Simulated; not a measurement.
The numbers below are computed, except where a source is named.
Species: Hs3+. Configuration: [Rn] 5f14 6d4 7s1.

Level of theory: Dirac Kohn-Sham, PBE, spin-unpolarised, spherical densities, point nucleus; open shells fill j = l - 1/2 first (a radial shooting solver on a logarithmic mesh with Libxc functionals).

Energy parts (Ry):
part                        energy
total                  -85925.9581
kinetic                120024.6954
electron-nucleus      -235390.5294
Hartree                 30747.3231
exchange-correlation    -1307.4472

Orbitals (lengths in bohr, moments of r in powers of bohr; r(max) is where P^2 peaks):
[
 {"orbital": "1s1/2", "occ.": "2", "eigenvalue (Ry)": "-12827.53", "<r^4>": "7.715e-08", "r(max)": "0.005743", "small-component weight": "1.90e-01"},
 {"orbital": "2s1/2", "occ.": "2", "eigenvalue (Ry)": "-2562.326", "<r^4>": "9.520e-06", "r(max)": "0.03694", "small-component weight": "4.63e-02"},
 {"orbital": "2p1/2", "occ.": "2", "eigenvalue (Ry)": "-2479.324", "<r^4>": "5.138e-06", "r(max)": "0.02477", "small-component weight": "4.65e-02"},
 {"orbital": "2p3/2", "occ.": "4", "eigenvalue (Ry)": "-1827.609", "<r^4>": "0.00001386", "r(max)": "0.03612", "small-component weight": "3.59e-02"},
 {"orbital": "3s1/2", "occ.": "2", "eigenvalue (Ry)": "-680.2242", "<r^4>": "0.0003421", "r(max)": "0.1060", "small-component weight": "1.62e-02"},
 {"orbital": "3p1/2", "occ.": "2", "eigenvalue (Ry)": "-643.3376", "<r^4>": "0.0002817", "r(max)": "0.09702", "small-component weight": "1.61e-02"},
 {"orbital": "3p3/2", "occ.": "4", "eigenvalue (Ry)": "-486.9982", "<r^4>": "0.0005764", "r(max)": "0.1191", "small-component weight": "1.30e-02"},
 {"orbital": "3d3/2", "occ.": "4", "eigenvalue (Ry)": "-434.1010", "<r^4>": "0.0003497", "r(max)": "0.09032", "small-component weight": "1.29e-02"},
 {"orbital": "3d5/2", "occ.": "6", "eigenvalue (Ry)": "-406.3118", "<r^4>": "0.0004210", "r(max)": "0.09581", "small-component weight": "1.22e-02"},
 {"orbital": "4s1/2", "occ.": "2", "eigenvalue (Ry)": "-191.3878", "<r^4>": "0.006498", "r(max)": "0.2348", "small-component weight": "6.23e-03"},
 {"orbital": "4p1/2", "occ.": "2", "eigenvalue (Ry)": "-174.1981", "<r^4>": "0.006379", "r(max)": "0.2298", "small-component weight": "6.11e-03"},
 {"orbital": "4p3/2", "occ.": "4", "eigenvalue (Ry)": "-130.3238", "<r^4>": "0.01186", "r(max)": "0.2706", "small-component weight": "4.91e-03"},
 {"orbital": "4d3/2", "occ.": "4", "eigenvalue (Ry)": "-104.8936", "<r^4>": "0.01141", "r(max)": "0.2567", "small-component weight": "4.68e-03"},
 {"orbital": "4d5/2", "occ.": "6", "eigenvalue (Ry)": "-97.57608", "<r^4>": "0.01330", "r(max)": "0.2674", "small-component weight": "4.43e-03"},
 {"orbital": "4f5/2", "occ.": "6", "eigenvalue (Ry)": "-64.12568", "<r^4>": "0.01129", "r(max)": "0.2199", "small-component weight": "4.08e-03"},
 {"orbital": "4f7/2", "occ.": "8", "eigenvalue (Ry)": "-62.00736", "<r^4>": "0.01213", "r(max)": "0.2244", "small-component weight": "3.97e-03"},
 {"orbital": "5s1/2", "occ.": "2", "eigenvalue (Ry)": "-49.11732", "<r^4>": "0.09787", "r(max)": "0.4707", "small-component weight": "2.29e-03"},
 {"orbital": "5p1/2", "occ.": "2", "eigenvalue (Ry)": "-41.74681", "<r^4>": "0.1097", "r(max)": "0.4777", "small-component weight": "2.18e-03"},
 {"orbital": "5p3/2", "occ.": "4", "eigenvalue (Ry)": "-29.59255", "<r^4>": "0.2051", "r(max)": "0.5558", "small-component weight": "1.69e-03"},
 {"orbital": "5d3/2", "occ.": "4", "eigenvalue (Ry)": "-19.23311", "<r^4>": "0.2854", "r(max)": "0.5786", "small-component weight": "1.46e-03"},
 {"orbital": "5d5/2", "occ.": "6", "eigenvalue (Ry)": "-17.48840", "<r^4>": "0.3377", "r(max)": "0.6014", "small-component weight": "1.36e-03"},
 {"orbital": "6s1/2", "occ.": "2", "eigenvalue (Ry)": "-9.95205", "<r^4>": "1.926", "r(max)": "0.9528", "small-component weight": "6.30e-04"},
 {"orbital": "6p1/2", "occ.": "2", "eigenvalue (Ry)": "-7.49717", "<r^4>": "2.741", "r(max)": "1.013", "small-component weight": "5.34e-04"},
 {"orbital": "5f5/2", "occ.": "6", "eigenvalue (Ry)": "-5.54738", "<r^4>": "0.9538", "r(max)": "0.6645", "small-component weight": "9.12e-04"},
 {"orbital": "6p3/2", "occ.": "4", "eigenvalue (Ry)": "-5.22014", "<r^4>": "6.025", "r(max)": "1.214", "small-component weight": "3.63e-04"},
 {"orbital": "5f7/2", "occ.": "8", "eigenvalue (Ry)": "-5.21720", "<r^4>": "1.065", "r(max)": "0.6782", "small-component weight": "8.73e-04"},
 {"orbital": "6d3/2", "occ.": "4", "eigenvalue (Ry)": "-2.56150", "<r^4>": "19.90", "r(max)": "1.496", "small-component weight": "2.04e-04"},
 {"orbital": "7s1/2", "occ.": "1", "eigenvalue (Ry)": "-2.43551", "<r^4>": "56.81", "r(max)": "2.174", "small-component weight": "1.20e-04"},
 {"orbital": "6d5/2", "occ.": "0", "eigenvalue (Ry)": "-2.38093", "<r^4>": "24.70", "r(max)": "1.578", "small-component weight": "1.82e-04"},
 {"orbital": "7p1/2", "occ.": "0", "eigenvalue (Ry)": "-1.86373", "<r^4>": "100.6", "r(max)": "2.476", "small-component weight": "9.08e-05"},
 {"orbital": "7p3/2", "occ.": "0", "eigenvalue (Ry)": "-1.52694", "<r^4>": "192.1", "r(max)": "2.978", "small-component weight": "6.80e-05"}
]

The highest occupied level is 7s1/2 at -33.137 eV. For comparison, the ionisation energy in NIST's Atomic Spectra Database is 37.7 eV (semi-empirical). In exact Kohn-Sham theory the highest level is minus the ionisation energy, but local and semilocal functionals leave it too shallow, through self-interaction and a potential that decays too fast; potentials with the right tail come closer. Summed over all electrons, <r^2> = 54.62 bohr^2, which gives a Langevin (diamagnetic) susceptibility term of -43.3 x 10^-6 cm^3/mol. The density falls to 0.001 e/bohr^3 at r = 3.75 bohr.

Beside tabulated values, note that spin-unpolarised runs miss the spin-polarisation part of the exchange energy of open shells.

Time and hardware: the run behind this took 0.26 s (wall time) on one thread (processor not recorded).
